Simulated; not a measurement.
A nudged elastic band was laid between two geometries of CH5BFN + H2 (11 atoms, charge 0, multiplicity 1).

The calculation used RKS B3LYP-D4/6-31G*.

```yaml
movable_images: 5
climbing_image: yes
spring: 5.0 eV/Å²
optimiser: quadratic models (default)
start_path: through a guess of the saddle point
force_threshold: 0.05 eV/Å
iteration_limit: 60
end_points: relaxed
```

Initial state:

```xyz
11
Properties=species:S:1:pos:R:3
B 0.057 -0.210 -0.372
F 0.142 -0.034 0.970
N 1.258 -0.413 -1.065
H 2.156 -0.430 -0.601
H 1.302 -0.553 -2.063
C -1.361 -0.171 -1.055
H -2.016 -0.941 -0.628
H -1.853 0.791 -0.862
H -1.330 -0.321 -2.140
H 0.102 2.734 2.500
H 0.102 2.073 2.161
```

Final state:

```xyz
11
Properties=species:S:1:pos:R:3
B 0.148 0.544 -0.559
F -0.325 0.552 2.260
N 1.303 -0.170 -0.866
H 1.285 -1.087 -1.296
H 2.237 0.156 -0.658
C -1.305 0.025 -0.853
H -1.339 -0.951 -1.353
H -1.849 -0.063 0.097
H -1.868 0.741 -1.466
H 0.323 1.630 -0.049
H -0.051 1.148 1.586
```

Which bonds break or form, and what moves?

Bonds broken: B1–F2, H10–H11. Bonds formed: B1–H10, F2–H11. CH5BFN + H2 becomes CH6BN + FH.

What energy profile does the band end with?

The forces met the threshold. The highest image is number 5 of 0 to 6, 1.59 eV above the first end and 0.06 eV above the last; the last end lies 1.53 eV above the first. A vibrational analysis at the climbing image gives one clearly imaginary mode, 160i cm⁻¹: a first-order saddle point. The orbitals stay closed-shell, which can raise the energy where a bond breaks towards radicals; this wasn't checked here.

| image | path coordinate (Å) | energy (eV) | B1–F2 (Å) | H10–H11 (Å) | B1–H10 (Å) |
| --- | --- | --- | --- | --- | --- |
| 0 | 0.00 | 0.00 | 1.36 | 0.74 | 4.11 |
| 1 | 1.72 | 0.05 | 1.35 | 0.74 | 3.26 |
| 2 | 3.44 | 0.78 | 1.35 | 0.74 | 2.54 |
| 3 | 5.15 | 1.09 | 1.42 | 0.77 | 2.02 |
| 4 | 6.87 | 1.53 | 2.85 | 1.75 | 1.21 |
| 5 | 8.59 | 1.59 | 2.80 | 1.75 | 1.21 |
| 6 | 10.32 | 1.53 | 2.86 | 1.74 | 1.21 |

What is the geometry of the highest image?


```xyz
11
Properties=species:S:1:pos:R:3:forces:R:3
B 0.110 0.606 -0.505 0.00 0.00 0.00
F -0.168 0.212 2.250 0.00 0.00 0.00
N 1.272 -0.036 -0.930 0.00 0.00 0.00
H 1.266 -0.907 -1.446 0.00 0.00 0.00
H 2.202 0.299 -0.722 0.00 0.00 0.00
C -1.334 0.059 -0.829 0.00 0.00 0.00
H -1.468 -0.956 -0.431 0.00 0.00 0.00
H -2.132 0.680 -0.411 0.00 0.00 0.00
H -1.499 -0.002 -1.914 0.00 0.00 0.00
H 0.285 1.640 0.103 0.00 0.00 0.00
H 0.027 0.932 1.677 0.00 0.00 0.00
```

What are the harmonic wavenumbers there?

160i, 47, 100, 256, 339, 354, 470, 543, 568, 813, 838, 853, 1026, 1048, 1172, 1352, 1432, 1500, 1510, 1676, 2508, 3034, 3088, 3124, 3579, 3673, 3847 cm⁻¹.

Time of the run: 4.6 min on 1 thread of Arm Neoverse V2, on a shared host, peak memory 0.16 GiB.
